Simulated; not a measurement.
Reaction (cleavage of the Si–Sb bond): `[SiH3][SbH][Cl]` + `OC(O)=[Se]` → `OC(=[Se])O[SiH3]` + `[Cl][SbH2]`

Gas-phase electronic energies from the program, PBE0-D4/def2-TZVP geometries. CBS: MP2 limit from def2 TZ/QZ plus the TZ coupled-cluster correction, frozen cores. DFT in def2-TZVPP. Elements past krypton have def2 core potentials. For Sb, Se outer-core shells are correlated without core-valence functions, which leaves a few kJ/mol of doubt a bond. Scalar relativity is left out up to krypton. One conformer a species, not always the lowest.

CCSD(T)/CBS gives -11.6 kcal/mol.

Q: Another level gave -8.3 kcal/mol. Which?
A. PBE/def2-TZVPP
B. PBE0/def2-TZVPP
C. SCS-MP2/def2-TZVPP
D. ωB97X-V/def2-TZVPP

A: B. PBE0 -8.3, ωB97X-V -11.8, SCS-MP2/def2-TZVPP -13.8, PBE -7.2 kcal/mol.

Largest T1 diagnostic among the species: 0.016.

In def2-TZVPP, CCSD(T) changes the Hartree–Fock value by +1.9 kcal/mol (the triples alone add +0.3 kcal/mol) and MP2 changes it by +1.9 kcal/mol. From PBE to PBE0 (25 % exact exchange), in def2-TZVPP and without D4, ΔE moves by −1.0 kcal/mol.

CCSD(T)/CBS has its own doubt, a few kJ/mol and more with outer-core shells, so smaller differences from it don't rank the levels.

Wall-clock times of runs on species here (4 to 9 atoms): PBE0-D4/def2-TZVPP single point (4 runs), 0.9 to 2.8 s each; CCSD(T)/def2-TZVPP single point (4 runs), 4.5 s to 3 min each. They ran on 2 to 4 threads of various AMD EPYC and Arm Neoverse processors (where recorded). Some hosts were shared, so the times are rough. The program was a development build.
